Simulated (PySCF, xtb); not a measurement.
C9H8N2S, SMILES n1cc(cnc1)-c1c(C)ccs1.

Coordinates come from a B3LYP-D3(BJ)/def2-SVP optimisation. The structure was generated by enumeration, and PubChem lists no compound with its InChIKey, so it may never have been made. The values are those of a single conformer.

Level of theory: C-PCM-ωB97X/def2-SVP in PySCF 2.14.0.

The values are the electrostatic part of the solvation free energy, E(continuum) − E(gas) at the gas-phase geometry, in a cavity of scaled van der Waals radii (PySCF's table); cavitation and dispersion terms are not included. In vacuum the orbital gap is 9.24 eV. The dipole moment in vacuum is 3.02 D.

Computed values in water (ε = 78.36), acetonitrile (ε = 35.69), diethylether (ε = 4.24):
| solvent | ε | ΔG(elec) (kcal/mol) | dipole (D) | gap (eV) |
|---|---|---|---|---|
| water | 78.36 | -6.7 | 3.97 | 9.19 |
| acetonitrile | 35.69 | -6.5 | 3.95 | 9.19 |
| diethylether | 4.24 | -5.0 | 3.70 | 9.21 |

For comparison, GFN2-xTB/ALPB(water) (xtb, at the GFN2-xTB geometry, all terms of that model) gives -4.1 kcal/mol.
